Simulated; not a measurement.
A set of 12 reactions (group exchange), with CCSD(T)/CBS values in kJ/mol:

| reaction | ΔE |
| --- | --- |
| `C=NC[TeH]` + `[NH2][AlH][SiH3]` → `[NH2][AlH][SiH2][TeH]` + `C=NC` | -99.2 |
| `FC(F)CC(F)(F)C(F)(F)F` + `FC(F)Br` → `FC(F)(F)C(F)(F)Br` + `FC(F)CC(F)F` | 1.7 |
| `CCCCOC(=O)CCCl` + `CC` → `CCCOC(=O)CCCl` + `CCC` | -0.8 |
| `CC(O)(O)F` + `c1ccsc1` → `Cc1ccsc1` + `OC(O)F` | 21.5 |
| `CC(N)BF` + `[SH][GeH3]` → `F[BH][GeH2][SH]` + `CCN` | 15.4 |
| `O=C[SiH](F)[SiH3]` + `OCF` → `O=CC(O)F` + `F[SiH2][SiH3]` | -9.8 |
| `B[SiH](F)F` + `N=C(F)CO` → `OC[SiH](F)F` + `BC(=N)F` | -29.6 |
| `C=C[O][SbH][F]` + `CCCF` → `[F][SbH][F]` + `C=COCCC` | -39.6 |
| `[Cl][SnH2][SeH]` + CH₃NH₂ → `NC[SeH]` + `[Cl][SnH3]` | 130.7 |
| `NBCCN` + `CCN` → `CC(N)CN` + `CBN` | -22.9 |
| `FC1([SeH])C[SiH2]1` + `BC=C` → `C=CB[SeH]` + `FC1C[SiH2]1` | -122.7 |
| `O=C[CH2][GeH3]` + `[CH3][In]([CH3])[NH2]` → `[CH3][In]([NH2])[GeH3]` + `CCC=O` | -40.2 |

Isolated molecules relaxed with PBE0-D4/def2-TZVP; ΔE leaves out vibrations. CBS: MP2 limit from def2 TZ/QZ plus the TZ coupled-cluster correction, frozen cores. This one scheme is used for every species. Functionals use def2-TZVPP. B3LYP here is the variant with VWN-RPA as its local correlation; programs differ in this. def2 core potentials past Kr. For Br, Ge, In, Sb, Se, Sn, Te outer-core shells are correlated without core-valence functions, which leaves a few kJ/mol of doubt a bond. Scalar relativity is left out up to krypton. One conformer a species, not always the lowest.

(1) Give the mean, mean absolute and largest difference (level minus CCSD(T)/CBS, kJ/mol) for: PBE0-D4, B3LYP-D4, ωB97X-V, PBE, r2SCAN, B3LYP, HF/def2-TZVPP, MP2/def2-TZVPP, SCS-MP2/def2-TZVPP, CCSD/def2-TZVPP, CCSD(T)/def2-TZVPP, MP2/def2-QZVPP, MP2/CBS(def2), CCSD/CBS(def2). (An estimate is asked.)

The largest T1 diagnostic in the set is 0.015, for `C=C[O][SbH][F]` (customary mark 0.02).

CCSD(T)/CBS is a level of theory with its own doubt, and the functionals carry their triple-zeta basis error, so these figures describe this set and don't rank the functionals.

Results:

(1) The calculation gave: 
```
             level  mean  mean absolute  largest
           PBE0-D4  -1.8            2.9     -7.5
          B3LYP-D4  -0.2            2.8     -5.4
           ωB97X-V  -0.2            2.8     -9.1
               PBE  -2.4            3.7     -7.9
            r2SCAN  -1.5            2.3     -7.0
             B3LYP  -1.1            3.3     -7.4
     HF/def2-TZVPP  -0.3            5.7    -11.6
    MP2/def2-TZVPP  -0.1            2.7      7.7
SCS-MP2/def2-TZVPP   0.1            2.8     -8.7
   CCSD/def2-TZVPP  -0.4            2.7    -10.6
CCSD(T)/def2-TZVPP  -0.3            2.8    -11.6
    MP2/def2-QZVPP   0.0            2.0      6.4
     MP2/CBS(def2)   0.1            2.5      5.3
    CCSD/CBS(def2)  -0.1            1.1     -2.8
```

Wall-clock times of runs on species here (4 to 23 atoms): PBE0-D4/def2-TZVPP single point (47 runs), 0.65 to 7.5 s each on 2 to 4 threads, plus one NVIDIA H100 GPU for 5 of the runs; wB97X-V/def2-TZVPP single point (47 runs), 2.4 to 15 s each on 2 to 4 threads, plus one NVIDIA H100 GPU for 5 of the runs; CCSD(T)/def2-TZVPP single point (47 runs), 4.7 s to 4.7 min each on 2 to 4 threads, plus one NVIDIA H100 GPU for 6 of the runs; CCSD(T)/def2-QZVPP single point (2 runs), 4.7 s to 4.8 min each on 2 threads, plus one NVIDIA H100 GPU for one of the runs. They ran on various AMD EPYC, Arm Neoverse and Intel Xeon processors (where recorded). Some hosts and some GPUs were shared, so the times are rough. The program was a development build.
